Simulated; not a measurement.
The astatine anion At-, [Rn], held by a Watson sphere: a shell of charge +1 at radius R that stands for the Madelung well of a crystal (potential energy -1/R inside, -1/r outside, in hartree with lengths in bohr). All-electron calculation, scalar-relativistic Kohn-Sham, r2SCAN, spin-unpolarised, spherical densities, finite nucleus; meta-GGA in the generalised Kohn-Sham scheme; Fermi nuclear charge, rms radius of each element as measured or else 0.836 A^(1/3) + 0.57 fm. Program: a radial shooting solver on a logarithmic mesh with Libxc functionals.

R (bohr),e(5d) (eV),e(6s) (eV),e(6p) (eV),<r> 6p (bohr),sum of <r^2> (bohr^2),X-ray form factor at sin(theta)/lambda = 0.1 1/angstrom
2.65,-40.128,-20.212,-7.512,2.621,84.14,80.763
3.25,-39.549,-19.447,-6.971,2.692,87.00,80.653
3.3,-39.506,-19.389,-6.923,2.697,87.21,80.646
3.99,-38.934,-18.664,-6.259,2.755,89.75,80.563
4.24,-38.733,-18.428,-6.026,2.771,90.48,80.542

Run times: 5 timed runs behind this took 0.17 to 0.18 s of wall time each (median 0.17 s), on one thread (processor not recorded).
